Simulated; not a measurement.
Results of a calculation; reference values are marked as such.
Task: Valence configurations of Np3+ (all share [Rn]). Level of theory: Dirac Kohn-Sham, PBEsol, spin-unpolarised, spherical densities, finite nucleus; open shells are shared between the two j in proportion to 2j + 1; Fermi nuclear charge, rms radius 5.7436 fm (a radial shooting solver on a logarithmic mesh with Libxc functionals). Order these by energy: 5f2.5 7s1.5; 5f3.5 7p0.5; 5f3.5 7s0.5; 5f2 6d2; 5f3 7p1; 5f3 6d0.5 7s0.5; 5f3 6d1; 5f3 7s1; 5f4; 5f3.5 6d0.5.

Result: From the lowest, in eV above it: 5f4 0.000; 5f3.5 6d0.5 2.490; 5f3.5 7s0.5 2.857; 5f3 6d1 5.532; 5f3.5 7p0.5 5.872; 5f3 6d0.5 7s0.5 6.037; 5f3 7s1 6.607; 5f2.5 7s1.5 11.309; 5f3 7p1 12.869; 5f2 6d2 13.391. NIST lists [Rn] 5f4 as the ground configuration; this level of theory agrees among the configurations tried. The energies are those of spherical spin-averaged densities, not of single terms.

Timing: 10 timed runs behind this took 0.2 to 0.23 s of wall time each (median 0.21 s), on one thread (processor not recorded).
